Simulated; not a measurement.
Correlation energies from several functionals, in hartree. Species: Ba [Xe] 6s2; Mo+ [Kr] 4d5; Cr [Ar] 3d5 4s1. Method: non-relativistic Kohn-Sham, r2SCAN, spin-polarised, spherical densities, point nucleus; meta-GGA in the generalised Kohn-Sham scheme; computed with a radial shooting solver on a logarithmic mesh with Libxc functionals. Every spin shell is full or empty, so the densities are truly spherical. Functionals are evaluated on that one density, not self-consistently.

functional	Ba	Mo+	Cr
PW92	-5.3547	-3.7995	-1.9384
PZ	-5.3558	-3.7920	-1.9282
Wigner	-2.9688	-2.0754	-1.1094
PBE	-3.0097	-2.0767	-0.98538
AM05	-4.9942	-3.5290	-1.7768
revTPSS	-3.0502	-2.1024	-1.0043
SCAN	-3.0121	-2.0712	-0.99218
Tao-Mo	-2.9106	-1.9950	-0.92602

Cost: 3 timed runs behind this needed 0.14 to 0.23 s of wall time each, on one thread (processor not recorded).
